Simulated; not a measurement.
Rh XX, 26 electrons, occupied as [Ne] 3p6 3d8 4p2 (not the ground configuration). Calculated with a radial shooting solver on a logarithmic mesh with Libxc functionals: scalar-relativistic Kohn-Sham, XLYP, spin-polarised, spherical densities, finite nucleus; open shells are filled with parallel spins first (spin-orbit coupling, left out, can overturn this in heavy ions); Fermi nuclear charge, rms radius 4.4945 fm.

Unscreened Slater integrals over Kohn-Sham orbitals (hartree). They are taken over the spin-up orbitals. Empty in this configuration: 3s.

\begin{tabular}{lr}
integral & value \\ \hline
F0(4p,4p) & 1.1184 \\
F2(4p,4p) & 0.58784 \\
F0(4p,3d) & 1.4177 \\
F2(4p,3d) & 0.40230 \\
G1(4p,3d) & 0.13275 \\
G3(4p,3d) & 0.13307 \\
F0(4p,3p) & 1.3984 \\
F2(4p,3p) & 0.42557 \\
G0(4p,3p) & 0.11440 \\
G2(4p,3p) & 0.13905 \\
F0(4p,2p) & 1.6040 \\
F2(4p,2p) & 0.20570 \\
G0(4p,2p) & 0.072952 \\
G2(4p,2p) & 0.084376 \\
F0(4p,3s) & 1.3933 \\
G1(4p,3s) & 0.12131 \\
F0(3d,3d) & 2.6623 \\
F2(3d,3d) & 1.3459 \\
F4(3d,3d) & 0.86329 \\
F0(3d,3p) & 2.5167 \\
F2(3d,3p) & 1.2204 \\
G1(3d,3p) & 1.3737 \\
G3(3d,3p) & 0.89416 \\
F0(3d,2p) & 3.4432 \\
F2(3d,2p) & 0.93680 \\
G1(3d,2p) & 0.82516 \\
G3(3d,2p) & 0.47345 \\
F0(3d,3s) & 2.4961 \\
G2(3d,3s) & 1.0409 \\
F0(3p,3p) & 2.4297 \\
F2(3p,3p) & 1.2266 \\
F0(3p,2p) & 3.2448 \\
F2(3p,2p) & 0.75810 \\
G0(3p,2p) & 0.29882 \\
G2(3p,2p) & 0.32361 \\
F0(3p,3s) & 2.4103 \\
G1(3p,3s) & 1.5821 \\
F0(2p,2p) & 7.3950 \\
F2(2p,2p) & 3.5046 \\
F0(2p,3s) & 3.1584 \\
G1(2p,3s) & 0.29803 \\
F0(3s,3s) & 2.3958 \\
\end{tabular}

Derived for the open shells (J is the average intra-shell exchange parameter used in DFT+U). 3d: Racah B = F2/49 - 5 F4/441 = 0.01768 hartree, C = 35 F4/441 = 0.06852 hartree, C/B = 3.88, F4/F2 = 0.641, J = (F2 + F4)/14 = 0.1578 hartree. 4p: J = F2/5 = 0.1176 hartree.

The run behind this took 0.13 s (wall time) on one thread (processor not recorded).
